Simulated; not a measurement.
Initial-state core-level shifts of neutral seaborgium when its valence configuration changes from [Rn] 5f14 6d4 7s2. Method: scalar-relativistic Kohn-Sham, BLYP, spin-polarised, spherical densities, finite nucleus; open shells are filled with parallel spins first (spin-orbit coupling, left out, can overturn this in heavy ions); Fermi nuclear charge, rms radius 5.97 fm (estimated from 0.836 A^(1/3) + 0.57 fm); computed with a radial shooting solver on a logarithmic mesh with Libxc functionals. Shifts are changes of the shell-averaged eigenvalues in eV (positive: less bound); the change of the density at the nucleus, which sets a Mossbauer isomer shift, is in e/bohr^3, on a base of 2.342e+07.

| valence | 2p | 3s | 4s | 5s | density at nucleus |
|---|---|---|---|---|---|
| 5f13 6d5 7s2 | -6.995 | -7.559 | -7.417 | -7.068 | +456 |
| 5f13 6d6 7s1 | -5.855 | -6.431 | -6.295 | -5.943 | -261 |
| 5f13 6d5 7s1 7p1 | -8.816 | -9.385 | -9.248 | -8.901 | -165 |
| 5f14 6d3 7s2 7p1 | -3.424 | -3.407 | -3.402 | -3.401 | +197 |
| 5f14 6d4 7p2 | -3.582 | -3.590 | -3.599 | -3.601 | -1371 |
| 5f13.5 6d4.5 7s1 7p1 | -5.275 | -5.554 | -5.492 | -5.330 | -383 |
| 5f14 6d5 7s1 | +1.365 | +1.352 | +1.345 | +1.346 | -678 |
| 5f13.5 6d3.5 7s1 7p2 | -8.653 | -8.913 | -8.844 | -8.678 | -292 |
| 5f14 6d4 7s1 7p1 | -1.780 | -1.783 | -1.788 | -1.790 | -598 |

Cost: 10 timed runs behind this took 0.56 to 0.73 s of wall time each (median 0.63 s), on one thread (processor not recorded).
